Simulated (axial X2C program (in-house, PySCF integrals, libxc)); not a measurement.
# Potential curves of LvC, with spin–orbit coupling

All values were computed with an in-house relativistic program for diatomic molecules. Two-component (2c) means X2C with spin–orbit coupling and atomic mean-field two-electron Coulomb and Gaunt terms. Basis: Lv dyall-cv3z [14s16p11d8f1g], C dyall-v3z [7s6p2d1f] (cores contracted in-house); Gaussian nuclei, density fitting, unrestricted open shells. Masses: Lv 293 u (mass number), C 12.000 u.

State: Ω = 0 (closed shell). Energies in kJ/mol from the fragments at the same level (Lv + C). Fits are polynomials in 1 − R0/R over 0.85 to 1.23 times the lowest point R0.

```tsv
R (Å)	r2SCAN	PBE0
1.9175	-95.65	-106.03
2.0056	-141.29	-151.15
2.0718	-160.78	-170.39
2.1379	-170.78	-180.18
2.2040	-173.55	-182.72
2.2811	-169.96	-178.74
2.3583	-161.00	-169.24
2.4575	-144.15	-151.41
2.5787	-118.63	-124.25
2.7550	-77.19	-79.76
```

One determinant describes the state; a PBE0 search over occupations chose it and may have missed a lower one. Closed shells are restricted here (equal orbitals for both partners); the stretched side of such a curve lies too high. Dissociation energies refer to the lowest single-determinant-based atoms at the same level and basis. A 2c atom that is not at its ground J level misses part of its spin–orbit lowering, and De is too large by that part (0.04 eV or less for light atoms). This holds for r2SCAN, PBE0. Without a current term, density functionals place determinants with orbital angular momentum somewhat too high.

Task: What are Re, ωe and De at the r2SCAN level?

Result: At r2SCAN, 2c: Re = 2.201 Å, ωe ≈ 556 cm⁻¹, De = 1.80 eV to Lv + C; Be follows as 0.302 cm⁻¹.

Task: Fit the PBE0 curve near its minimum: give the equilibrium distance, the harmonic wavenumber and the well depth.

Result: At PBE0, 2c: Re = 2.198 Å, ωe ≈ 563 cm⁻¹, De = 1.89 eV to Lv + C; Be follows as 0.303 cm⁻¹.

Cost: of two timed runs behind this (inputs of 2 atoms), the shorter needed 11 s of wall time and the longer 13 s, on one thread of Arm Neoverse N1. The hosts were shared, so the times are rough.
